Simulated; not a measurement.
The numbers below are computed, except where a source is named.
Cm, configuration [Rn] 5f7 6d1 7s2 (the NIST ground configuration).

Level of theory: Dirac Kohn-Sham, PBE, spin-unpolarised, spherical densities, point nucleus; open shells are shared between the two j in proportion to 2j + 1 (a radial shooting solver on a logarithmic mesh with Libxc functionals).

Energy parts (eV):
| part | energy |
|---|---|
| total | -853522.65 |
| kinetic | 1074970.46 |
| electron-nucleus | -2230290.98 |
| Hartree | 315907.99 |
| exchange-correlation | -14110.12 |

Orbitals (lengths in bohr, moments of r in powers of bohr):
orbital  occ.  eigenvalue (eV)      <r^2>  small-component weight
1s1/2       2        -128642.8  0.0002309                1.41e-01
2s1/2       2        -24422.13   0.003379                3.36e-02
2p1/2       2        -23570.80   0.002308                3.37e-02
2p3/2       4        -18826.19   0.003469                2.79e-02
3s1/2       2        -6250.970    0.02191                1.16e-02
3p1/2       2        -5865.970    0.01961                1.15e-02
3p3/2       4        -4760.338    0.02568                9.84e-03
3d3/2       4        -4165.163    0.01916                9.74e-03
3d5/2       6        -3946.719    0.02076                9.33e-03
4s1/2       2        -1634.782     0.1007                4.28e-03
4p1/2       2        -1459.522    0.09996                4.17e-03
4p3/2       4        -1165.077     0.1265                3.52e-03
4d3/2       4        -890.5743     0.1245                3.30e-03
4d5/2       6        -837.2999     0.1327                3.15e-03
4f5/2       6        -475.8965     0.1232                2.81e-03
4f7/2       8        -461.5126     0.1271                2.75e-03
5s1/2       2        -372.3762     0.4210                1.43e-03
5p1/2       2        -302.2597     0.4531                1.33e-03
5p3/2       4        -228.9547     0.5735                1.10e-03
5d3/2       4        -126.9544     0.7078                8.93e-04
5d5/2       6        -116.0145     0.7581                8.42e-04
5f5/2       3          -7.4152      1.821                4.20e-04
5f7/2       4          -6.0207      1.964                3.99e-04
6s1/2       2         -55.7192      2.027                3.52e-04
6p1/2       2         -35.0142      2.538                2.82e-04
6p3/2       4         -23.1441      3.490                2.05e-04
6d3/2     0.4          -2.3754      11.31                6.87e-05
6d5/2     0.6          -1.8051      13.66                5.72e-05
7s1/2       2          -4.5362      16.63                3.96e-05
7p1/2       0          -1.6247      31.07                1.99e-05
7p3/2       0          -0.9766      45.81                1.34e-05

The highest occupied level is 6d5/2 at -1.805 eV. The density falls to 0.001 e/bohr^3 at r = 5.22 bohr. Summed over all electrons, <r^2> = 98.18 bohr^2, which gives a Langevin (diamagnetic) susceptibility term of -77.8 x 10^-6 cm^3/mol.

Time and hardware: the run behind this took 0.25 s of wall time on one thread (processor not recorded).
